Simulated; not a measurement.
All-electron atom: Ac XIII in [Xe] 4f14 5d9 (the NIST ground configuration).

Method: scalar-relativistic Kohn-Sham, SCAN, spin-polarised, spherical densities, finite nucleus; open shells are filled with parallel spins first (spin-orbit coupling, left out, can overturn this in heavy ions); meta-GGA in the generalised Kohn-Sham scheme; Fermi nuclear charge, rms radius 5.6697 fm; computed with a radial shooting solver on a logarithmic mesh with Libxc functionals.

Energy parts (eV):
part                       energy
total                  -698164.41
kinetic                 809755.80
electron-nucleus      -1743674.43
Hartree                 247732.35
exchange-correlation    -11978.13

Orbitals (lengths in bohr, moments of r in powers of bohr):
orbital  occ.  eigenvalue (eV)  <1/r>      <r>      <r^2>       <r^4>
1s up       1        -107292.3  115.7  0.01433  0.0002873   2.335e-07
1s down     1        -107292.3  115.7  0.01433  0.0002873   2.335e-07
2s up       1        -19990.41  27.27  0.06018   0.004307  0.00003245
2s down     1        -19990.28  27.27  0.06018   0.004307  0.00003245
2p up       3        -16820.42  23.16  0.05561   0.003790  0.00002865
2p down     3        -16820.27  23.16  0.05561   0.003790  0.00002865
3s up       1        -5135.297  10.08   0.1551    0.02757    0.001146
3s down     1        -5135.227  10.08   0.1551    0.02756    0.001146
3p up       3        -4243.334  8.915   0.1587    0.02923    0.001339
3p down     3        -4243.247  8.915   0.1587    0.02923    0.001339
3d up       5        -3425.892  8.294   0.1443    0.02434    0.001034
3d down     5        -3425.746  8.294   0.1443    0.02433    0.001034
4s up       1        -1417.754  4.382   0.3374     0.1284     0.02358
4s down     1        -1417.507  4.381   0.3374     0.1284     0.02358
4p up       3        -1124.582  3.891   0.3618     0.1486     0.03225
4p down     3        -1124.367  3.891   0.3618     0.1486     0.03224
4d up       5        -814.1415  3.513   0.3766     0.1633     0.04125
4d down     5        -813.8918  3.513   0.3766     0.1632     0.04120
4f up       7        -481.4805  3.161   0.3775     0.1675     0.05084
4f down     7        -481.1945  3.162   0.3773     0.1673     0.05067
5s up       1        -440.7259  1.949   0.7103     0.5628      0.4414
5s down     1        -439.4444  1.952   0.7096     0.5618      0.4400
5p up       3        -350.9621  1.705   0.7913     0.7002      0.6903
5p down     3        -349.5343  1.707   0.7908     0.6995      0.6895
5d up       5        -250.1234  1.443   0.9113     0.9352       1.268
5d down     4        -248.7012  1.443   0.9117     0.9366       1.274

The highest occupied level is 5d down at -248.70 eV. The density falls to 0.001 e/bohr^3 at r = 2.15 bohr. For comparison, the ionisation energy in NIST's Atomic Spectra Database is 255 eV (theoretical). In exact Kohn-Sham theory the highest level is minus the ionisation energy, but local and semilocal functionals leave it too shallow, through self-interaction and a potential that decays too fast; potentials with the right tail come closer. Summed over all electrons, <r^2> = 19.38 bohr^2, which gives a Langevin (diamagnetic) susceptibility term of -15.3 x 10^-6 cm^3/mol.

Time and hardware: the run behind this needed 0.23 s of wall time on one thread (processor not recorded).
